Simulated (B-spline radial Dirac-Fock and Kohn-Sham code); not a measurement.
# X-ray form factors of thorium in several charge states

Model: relativistic Hartree-Fock (Dirac-Fock) wave functions, averaged over the configuration. Program: a radial atomic solver.

Configurations: Th²⁷⁺ [Kr] 4d10 4f14 5s2 5p1; Th²⁹⁺ [Kr] 4d10 4f14 5s1; Th³⁰⁺ [Kr] 4d10 4f14. The first column is f₀ of Th²⁷⁺, the others are differences from it.

```tsv
s (Å⁻¹)	Th²⁷⁺	Δ Th²⁹⁺	Δ Th³⁰⁺
0	63.000	-2.000	-3.000
0.05	62.878	-1.980	-2.972
0.1	62.515	-1.922	-2.887
0.15	61.918	-1.829	-2.751
0.2	61.099	-1.704	-2.569
0.25	60.075	-1.552	-2.348
0.3	58.865	-1.381	-2.098
0.35	57.491	-1.197	-1.828
0.4	55.978	-1.008	-1.548
0.45	54.350	-0.819	-1.269
0.5	52.632	-0.637	-0.998
0.6	49.024	-0.315	-0.513
0.7	45.329	-0.070	-0.137
0.8	41.693	+0.088	+0.113
0.9	38.221	+0.165	+0.243
1	34.985	+0.178	+0.274
1.1	32.024	+0.148	+0.236
1.2	29.356	+0.095	+0.161
1.4	24.889	-0.013	-0.004
1.6	21.477	-0.072	-0.105
```

Values without a named source are computed, but for edge energies of neutral atoms, which are taken from tables.
